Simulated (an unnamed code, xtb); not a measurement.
One start relaxed at several levels (xtb for GFN2-xTB, else the unnamed code in def2-TZVP; correlated levels with the program's default frozen cores; the unnamed code runs restricted): CH6GaN, drawn as C[NH][GaH2].

```xyz
9

N      0.0102    -0.3626    -0.7146
C     -0.0600     1.0496    -0.4494
Ga     0.0073    -1.4746     0.6624
H      0.1878    -0.6011    -1.7022
H      0.1371     1.5823    -1.3986
H     -1.0751     1.2975    -0.0580
H      0.6538     1.3941     0.3091
H      1.3964    -1.6047     1.5925
H     -1.2573    -1.2804     1.7589
```
Charge 0, spin multiplicity 1.

MP2 started from a stationary point reached with PBE-D3(BJ)/def2-TZVP. Bonds are judged by distance (1.2 times the sum of covalent radii, 1.32 for bridging hydrogen, 1.5 where pieces are held stiffly; atoms across a flat four-ring of two O, N, S or halogen bridges, and doubly bridged s-block atoms, are not joined).

```tsv
level	first stationary point	lowering from it (kcal/mol)	final structure	point group	C–N bonds (Å)	Ga–N bonds (Å)	C–H bonds (Å)	lowest mode (cm⁻¹)	rough cost (core-s, shared machine)
GFN2-xTB	minimum	0.0	same bonds	Cs	1.462	1.811	1.094 to 1.095	152	-
PBE-D3(BJ)	minimum	0.0	same bonds	Cs	1.453	1.831	1.100 to 1.105	154	100
MP2	minimum	0.0	same bonds	Cs	1.454	1.813	1.090 to 1.094	158	400 (from a pre-relaxed start)
```

GFN2-xTB: Another start of this set ends 1.60 kcal/mol lower at this level ([CH3][GaH][NH2]; C1).
PBE-D3(BJ): Another start of this set ends 15.8 kcal/mol lower at this level ([CH3][GaH][NH2]; Cs).
MP2: Another start of this set ends 18.4 kcal/mol lower at this level ([CH3][GaH][NH2]; Cs).
